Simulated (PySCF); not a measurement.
**Si3AsH10N3**

The system: Si3AsH10N3, a molecule; neutral, singlet. The structure, one conformer, was relaxed in the gas phase by PBE0-D3(BJ)/def2-SVP. No frequency run checks that it is a minimum.

SMILES: [AsH2][SiH]1N[SiH2]N[SiH2]N1

Coordinates in Å:
```
N1      0.520   -0.946    1.061
Si2    -1.136   -0.865    1.582
N3     -1.951    0.006    0.308
Si4    -1.437    1.429   -0.562
N5      0.245    1.150   -0.894
Si6     0.939   -0.418   -0.553
As7     3.295   -0.189   -0.635
H8      1.252   -0.990    1.762
H9     -1.179   -0.213    2.930
H10    -1.843   -2.179    1.696
H11    -2.852   -0.372    0.030
H12    -1.566    2.719    0.188
H13    -2.326    1.518   -1.763
H14     0.869    1.948   -0.969
H15     0.427   -1.408   -1.543
H16     3.288   -0.111   -2.157
H17     3.493   -1.700   -0.651
```

Shieldings: GIAO PBE0/pcSseg-1. Shifts are against computed references at the same level: H TMS (σ 31.27 ppm), Si TMS (σ 352.0 ppm). Core levels by delta-SCF with SCAN, pcX-2 on the ionised atom and pcseg-1 elsewhere, spin-free X2C (2p3/2 is the spin-free 2p value less a third of a first-order spin-orbit splitting); from the vacuum level, for chosen atoms.

(1) Give the NMR and core-level values of the distinct atoms.

(2) By CAM-B3LYP/def2-SVPD (TDDFT singlets, Tamm-Dancoff triplets, ionisation by delta-SCF), where does absorption start, and what does vertical ionisation take?

Results:

(1) 
```json
{"atoms": "N1 N5", "bonded to": "2 Si + 1 H", "σ (ppm)": "214.2", "δ (ppm)": "-", "core level (eV)": "1s 403.84"}
{"atoms": "Si2 Si4", "bonded to": "2 N + 2 H", "σ (ppm)": "385.4", "δ (ppm)": "-33.5", "core level (eV)": "2p3/2 107.04"}
{"atoms": "N3", "bonded to": "2 Si + 1 H", "σ (ppm)": "234.0", "δ (ppm)": "-", "core level (eV)": "1s 404.11"}
{"atoms": "Si6", "bonded to": "1 As + 2 N + 1 H", "σ (ppm)": "368.7", "δ (ppm)": "-16.7", "core level (eV)": "2p3/2 106.81"}
{"atoms": "As7", "bonded to": "1 Si + 2 H", "σ (ppm)": "1936.0", "δ (ppm)": "-", "core level (eV)": "-"}
{"atoms": "H8 H14", "bonded to": "1 N", "σ (ppm)": "30.43", "δ (ppm)": "0.84", "core level (eV)": "-"}
{"atoms": "H9 H12", "bonded to": "1 Si", "σ (ppm)": "25.87", "δ (ppm)": "5.40", "core level (eV)": "-"}
{"atoms": "H10 H13", "bonded to": "1 Si", "σ (ppm)": "26.02", "δ (ppm)": "5.25", "core level (eV)": "-"}
{"atoms": "H11", "bonded to": "1 N", "σ (ppm)": "30.56", "δ (ppm)": "0.71", "core level (eV)": "-"}
{"atoms": "H15", "bonded to": "1 Si", "σ (ppm)": "25.25", "δ (ppm)": "6.02", "core level (eV)": "-"}
{"atoms": "H16 H17", "bonded to": "1 As", "σ (ppm)": "29.35", "δ (ppm)": "1.92", "core level (eV)": "-"}
```

Values are those of this one static structure; atoms that internal rotation interchanges would show their mean in an NMR spectrum.

(2) The lowest singlet lies at 6.21 eV (f 0.009), the strongest of the first 6 at 6.51 eV (f 0.053), the lowest triplet at 5.46 eV; vertical ionisation takes 9.21 eV.

Shieldings and excitations lack spin-orbit coupling, which matters at and next to atoms heavier than Zn.

The 3 runs behind this took 14 min in all, one thread each of Intel Xeon Platinum 8259CL on a shared host, launched as `OMP_NUM_THREADS=1 python cluster_run.py task.json out`.
